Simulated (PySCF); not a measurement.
PySCF was given this input:
```python
from pyscf import gto, scf, cc

mol = gto.M(
    atom='''
C     1.21296475   -0.43505659    1.05745699
C     0.49340484    0.73006851    0.40560672
N    -0.22912828    0.30572748   -0.83364535
C    -1.42679703   -0.52369353   -0.58580884
H     1.90138003   -0.91149101    0.36319589
H     1.79585188   -0.06458150    1.89576360
H     0.52350240   -1.17871165    1.44533444
H     1.21504360    1.49985744    0.12601840
H    -0.23433377    1.16776361    1.09065133
H     0.42852521   -0.22443572   -1.42056931
H    -0.51217892    1.14132391   -1.35893829
H    -2.12795182    0.01940297    0.04481675
H    -1.91645003   -0.76834228   -1.52611082
H    -1.14692605   -1.44878838   -0.08817373
''',
    basis='sto-3g',
    charge=1,
    verbose=4,
)

mf = scf.RHF(mol)
mf.kernel()

mycc = cc.CCSD(mf)
mycc.kernel()
et = mycc.ccsd_t()
print('E(CCSD(T)) = %.10f' % (mycc.e_tot + et))
```

Problem. Give the SCF-reference HOMO-LUMO gap at the level CCSD(T)/STO-3G in PySCF.

Solution. 25.75 eV

Problem. Estimate the number of basis functions that CCSD(T)/STO-3G returns for this input.

Solution. 30

Problem. Estimate the nuclear repulsion energy that CCSD(T)/STO-3G returns for this input.

Solution. 143.7613 Eh

Problem. Predict the coupled-cluster correlation energy (without the perturbative part) from CCSD(T)/STO-3G.

Solution. -0.2832 Eh

Problem. What is the computed SCF-reference Mulliken (on the basis functions themselves) charges in atom order (CCSD(T)/STO-3G)?

Solution. C1 -0.19, C2 0.00, N3 -0.29, C4 -0.09, H5 0.09, H6 0.12, H7 0.09, H8 0.12, H9 0.12, H10 0.31, H11 0.31, H12 0.13, H13 0.13, H14 0.13

Problem. Predict the SCF-reference HOMO energy from CCSD(T)/STO-3G.

Solution. -18.25 eV
